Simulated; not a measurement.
Be+, 3 electrons, occupied as 2s1 3s2 (not the ground configuration).

All-electron calculation, non-relativistic Kohn-Sham, r2SCAN, spin-unpolarised, spherical densities, point nucleus; meta-GGA in the generalised Kohn-Sham scheme; without spin polarisation the odd electron is poorly described. Program: a radial shooting solver on a logarithmic mesh with Libxc functionals.

Energy parts (eV):
total: -80.764
kinetic: 79.762
electron-nucleus: -180.648
Hartree: 35.171
exchange-correlation: -15.050

Orbitals (lengths in bohr, moments of r in powers of bohr; <r^-3> diverges for s and p1/2):
2s: occ. 1; eigenvalue (eV) -33.0442; <r^4> 13.07
3s: occ. 2; eigenvalue (eV) -8.7878; <r^4> 523.5

The highest occupied level is 3s at -8.788 eV. The electron density at the nucleus is 3.282 e/bohr^3. Virial ratio -V/T = 2.01256.

Time and hardware: the run behind this took 0.09 s of wall time on one thread (processor not recorded).
